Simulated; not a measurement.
Values are calculated unless marked as measured or tabulated.
The mendelevium ion Md3+, configuration [Rn] 5f11 7d1 (not the ground configuration).

Level of theory: scalar-relativistic Kohn-Sham, PBE, spin-unpolarised, spherical densities, finite nucleus; Fermi nuclear charge, rms radius 5.89 fm (estimated from 0.836 A^(1/3) + 0.57 fm) (a radial shooting solver on a logarithmic mesh with Libxc functionals).

Energy parts (eV):
part                       energy
total                  -968877.66
kinetic                1190433.78
electron-nucleus      -2495886.80
Hartree                 351793.51
exchange-correlation    -15218.15

Orbitals (lengths in bohr, moments of r in powers of bohr; r(90%) holds 90 % of the orbital's charge):
orbital,occ.,eigenvalue (eV),<1/r>,r(90%)
1s,2,-146252.8,146.7,0.0221
2s,2,-28413.06,34.66,0.0777
2p,6,-22740.62,27.27,0.0779
3s,2,-7412.230,12.64,0.189
3p,6,-5870.233,10.60,0.202
3d,10,-4720.329,9.712,0.190
4s,2,-2016.975,5.542,0.393
4p,6,-1515.240,4.740,0.433
4d,10,-1077.003,4.273,0.457
4f,14,-636.7267,3.933,0.459
5s,2,-497.4392,2.573,0.782
5p,6,-335.8455,2.180,0.895
5d,10,-184.6887,1.837,1.05
5f,11,-46.4267,1.317,1.56
6s,2,-101.4239,1.109,1.70
6p,6,-62.3033,0.8699,2.13
7d,1,-13.2778,0.2622,6.80

The highest occupied level is 7d at -13.278 eV. The electron density at the nucleus is 1.496e+07 e/bohr^3 (large components only).

Time and hardware: the run behind this took 0.24 s of wall time on one thread (processor not recorded).
